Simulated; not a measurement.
All-electron atom: Hs2+ in [Rn] 5f14 6d5 7s1 (the NIST ground configuration). Calculated with a radial shooting solver on a logarithmic mesh with Libxc functionals: scalar-relativistic Kohn-Sham, LDA (Slater exchange, Perdew-Wang correlation), spin-unpolarised, spherical densities, point nucleus.

Normalised radial functions P(r) = r R(r), r in bohr:

r,5p,5d
0.001006,0.0117,0.0001
0.001363,0.0185,0.0002
0.001863,0.0297,0.0003
0.002524,0.0467,0.0008
0.003449,0.0737,0.0017
0.004711,0.1146,0.0037
0.006385,0.1724,0.0080
0.008723,0.2532,0.0174
0.01192,0.3530,0.0369
0.01615,0.4514,0.0743
0.02206,0.5103,0.1447
0.03014,0.4521,0.2617
0.04085,0.2082,0.4200
0.05581,-0.2273,0.5812
0.07564,-0.6266,0.6152
0.1033,-0.6008,0.3511
0.1412,0.0893,-0.2476
0.1913,0.8736,-0.7989
0.2614,0.7246,-0.6890
0.3571,-0.5449,0.2774
0.4839,-1.5580,1.2677
0.6611,-1.3647,1.4205
0.9032,-0.5897,0.8436
1.224,-0.1349,0.2968
1.672,-0.0137,0.0559
2.266,-0.0006,0.0054
3.096,0.0000,0.0002
4.23,0.0000,0.0000
5.733,0.0000,0.0000
7.832,0.0000,0.0000

5p: eigenvalue -428.59 eV, 3 radial nodes at r = 0.0480, 0.137, 0.317 bohr, <r> = 0.560 bohr, 90 % of the charge inside 0.794 bohr. 5d: eigenvalue -237.53 eV, 2 radial nodes at r = 0.126, 0.332 bohr, <r> = 0.637 bohr, 90 % of the charge inside 0.920 bohr.

The calculation behind this took 0.19 s of wall time on one thread (processor not recorded).
